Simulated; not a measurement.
`BN=CC` → `BN=C` + `[CH2]` (triplet) at 600 K and 1 bar (formal loss of a carbene).

Computed with an electronic-structure code on PBE0-D4/def2-TZVP structures; ΔE is electronic, products minus reactants. CCSD(T)/CBS adds triple-zeta CCSD(T) − MP2 to the extrapolated MP2 energy (def2 sets, frozen cores). This one scheme is used for every species. Triplets are unrestricted, without spin–orbit coupling.

```json
{"species": "`BN=CC`", "CCSD(T)/CBS energy (Eh)": "-159.20986", "H − E (kJ/mol)": "258.6", "S (J/(mol·K))": "369.6"}
{"species": "`BN=C`", "CCSD(T)/CBS energy (Eh)": "-119.93970", "H − E (kJ/mol)": "171.2", "S (J/(mol·K))": "306.0"}
{"species": "`[CH2]` (triplet)", "CCSD(T)/CBS energy (Eh)": "-39.09499", "H − E (kJ/mol)": "66.5", "S (J/(mol·K))": "220.8"}
```

H − E and S are ideal-gas, rigid-rotor, harmonic terms from PBE0-D4/def2-TZVP, with the whole ground term of open shells counted as degenerate. 1 Eh = 2625.50 kJ/mol, R = 8.31446 J/(mol·K).

Task: By hand: ΔE, ΔH, ΔS and ΔG.

Result: ΔE = (-119.93970) + (-39.09499) − (-159.20986) = 0.17517 Eh = 459.9 kJ/mol. Δ(H − E) = 171.2 + 66.5 − 258.6 = -20.9, so ΔH = 439.0 kJ/mol. ΔS = 306.0 + 220.8 − 369.6 = 157.2 J/(mol·K). ΔG = 439.0 − 600 × (157.2)/1000 = 344.7 kJ/mol.

Task: By hand: the equilibrium constant, and the temperature at which ΔG would vanish if ΔH and ΔS stayed fixed.

Result: log₁₀ K = −ΔG/(RT ln 10) = -30.0. ΔG = 0 at ΔH/ΔS = 2793 K, far beyond where these terms or the molecules hold.

The number of gas molecules changes by +1, which sets the sign of ΔS. A doubt of 5 kJ/mol in ΔE shifts log₁₀ K by 0.4 here. A triplet takes part, so the spin changes. These are equilibria of isolated gas molecules and say nothing of rates. Largest T1 diagnostic: 0.016 (customary marks: 0.02 for closed shells, 0.045 for open ones).

Wall times of runs on species here (3 to 10 atoms): PBE0-D4/def2-TZVP relaxation (3 runs), 2.4 to 18 s each; PBE0-D4/def2-TZVP vibrational analysis (3 runs), 1.9 s to 1.7 min each. They ran on 2 threads of various AMD EPYC and Arm Neoverse processors. The hosts were shared, and the program was a development build.
